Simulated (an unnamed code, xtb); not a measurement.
One start, two levels: [ZnCl2]+ (intended: bonds Zn1–Cl2, Zn1–Cl3), every atom displaced at random, sigma 0.10 A.

```xyz
3

Zn    -0.1878     0.0094     0.0945
Cl    -0.7825     0.2065    -1.9207
Cl     0.9703    -0.2159     1.8262
```
Charge +1, spin multiplicity 2.

With GFN2-xTB (xtb 6.7.1) the first stationary point (minimum) lies 2.13 kcal/mol below the start; the intended bonds are there; point group D∞h.

Q: What does r2SCAN/def2-TZVP, unrestricted in the unnamed code give from the same start?

A: The same connectivity: the first stationary point (minimum) lies 0.98 kcal/mol below the start; the intended bonds are there; point group D∞h.
Bond lengths (Å): Zn1–Cl2 2.104, Zn1–Cl3 2.104; angles (°): Cl2–Zn1–Cl3 180.0. The multiplicity was held at 2; other spin states were not compared, and one may lie lower.
GFN2-xTB: This xTB method has no spin polarisation; the multiplicity only sets the occupations.
r2SCAN: <S²> = 0.76. Bonds are judged by distance (1.2 times the sum of covalent radii, 1.32 for bridging hydrogen, 1.5 where pieces are held stiffly; atoms across a flat four-ring of two O, N, S or halogen bridges, and doubly bridged s-block atoms, are not joined).
